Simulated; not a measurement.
Method: scalar-relativistic Kohn-Sham, LB94 model potential, spin-unpolarised, spherical densities, finite nucleus; Fermi nuclear charge, rms radius of each element as measured or else 0.836 A^(1/3) + 0.57 fm; computed with a radial shooting solver on a logarithmic mesh with Libxc functionals. Response by self-consistent Sternheimer equations with the Hartree and adiabatic LDA kernel, the relativistic mass of each level held fixed and spin-orbit coupling left out. For heavy and open-shell atoms this level of theory can miss by tens of per cent. Rank Cm+, N+, Cr, Zr, Fe3+, Ra2+, Tc, Ag (NIST ground configurations) by static dipole polarisability, largest first.

Answer. Zr 91.51, Tc 57.37, Cm+ 53.02, Cr 51.65, Ag 31.28, Ra2+ 13.64, N+ 3.680, Fe3+ 1.900 bohr^3.

Time and hardware: 8 timed runs behind this took 0.11 to 3.3 s of wall time each (median 0.47 s), on one thread (processor not recorded).
